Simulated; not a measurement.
Reaction (ligand exchange at the Si–F bond): `F[SiH]1[SiH2]CS1` + NH₃ → `N[SiH]1[SiH2]CS1` + H–F

Isolated molecules relaxed with PBE0-D4/def2-TZVP; ΔE leaves out vibrations. CCSD(T)/CBS adds triple-zeta CCSD(T) − MP2 to the extrapolated MP2 energy (def2 sets, frozen cores). This one scheme is used for every species. Functionals use def2-TZVPP. B3LYP here is the variant with VWN-RPA as its local correlation; programs differ in this. One conformer a species, not always the lowest.

`F[SiH]1[SiH2]CS1`:

Z-matrix (Å, degrees):
```
Si
Si 1 2.320
F 1 1.604 2 116.5
S 1 2.136 2 80.3 3 -112.5
H 1 1.482 2 126.1 3 136.1
C 2 1.902 1 83.7 3 97.4
H 2 1.487 1 112.0 3 -153.2
H 2 1.489 1 123.5 3 -19.8
H 6 1.091 2 114.5 1 134.1
H 6 1.090 2 113.9 1 -99.7
```

NH₃:

Cartesian coordinates in Å:
```
N 0.148 -0.239 -0.022
H -0.586 -0.184 -0.718
H -0.295 -0.154 0.884
H 0.734 0.578 -0.144
```

`N[SiH]1[SiH2]CS1`:

```xyz
12

N    -0.492    0.162    2.386
Si   -0.179    0.707    0.802
Si    1.132   -0.500   -0.689
C    -0.306   -0.222   -1.899
S    -1.646    0.219   -0.723
H    -0.762    0.796    3.118
H    -0.735   -0.793    2.590
H     0.045    2.170    0.955
H     1.191   -1.940   -0.306
H     2.485   -0.097   -1.171
H    -0.133    0.601   -2.594
H    -0.601   -1.104   -2.468
```

H–F:

Cartesian coordinates in Å:
```
F 0.045 0.202 -0.411
H -0.045 -0.202 0.411
```

Task: Is it downhill or uphill in electronic energy at CCSD(T)/CBS, and by how much? (Best estimate.)

Result: the program gave: Uphill: ΔE = +74.2 kJ/mol.

Task: What do these levels give: PBE-D4, PBE0-D4, B3LYP-D4, ωB97M-V, B2PLYP, r2SCAN, MP2/def2-TZVPP, SCS-MP2/def2-TZVPP, CCSD(T)/def2-TZVPP, MP2/def2-QZVPP, SCS-MP2/def2-QZVPP, HF/CBS(def2)? (Best estimate.)

Result: the program gave: PBE-D4 73.1, PBE0-D4 71.2, B3LYP-D4 78.3, ωB97M-V 78.5, B2PLYP 81.4, r2SCAN 81.1, MP2/def2-TZVPP 71.5, SCS-MP2/def2-TZVPP 76.8, CCSD(T)/def2-TZVPP 75.1, MP2/def2-QZVPP 71.4, SCS-MP2/def2-QZVPP 76.5, HF/CBS(def2) 90.0 kJ/mol.

Largest T1 diagnostic among the species: 0.013.

In def2-TZVPP, CCSD(T) changes the Hartree–Fock value by −13.5 kJ/mol (the triples alone add −1.8 kJ/mol) and MP2 changes it by −17.0 kJ/mol. The D4 term adds −6.8 kJ/mol with B3LYP and −3.8 kJ/mol with PBE0; it sums over pairs of atoms, weighted by their polarisabilities, and B3LYP, whose exchange is more repulsive, gets the larger term.

Wall-clock times of runs on species here (2 to 12 atoms): B97M-V/def2-TZVPP single point (2 runs), 0.45 to 1.2 s each on 2 threads; PBE0-D4/def2-TZVPP single point (4 runs), 0.15 to 3.9 s each on 2 to 4 threads; PBE0-D4/def2-TZVP vibrational analysis (2 runs), 1.2 to 7.5 s each on 2 threads; CCSD(T)/def2-QZVPP single point (2 runs), 0.75 to 10 s each on 2 threads; PBE0-D4/def2-TZVP relaxation (4 runs), 0.76 to 35 s each on 2 to 4 threads; CCSD(T)/def2-TZVPP single point (4 runs), 0.25 s to 3.1 min each on 2 to 4 threads. They ran on various AMD EPYC and Arm Neoverse processors (where recorded). Some hosts were shared, so the times are rough. The program was a development build.
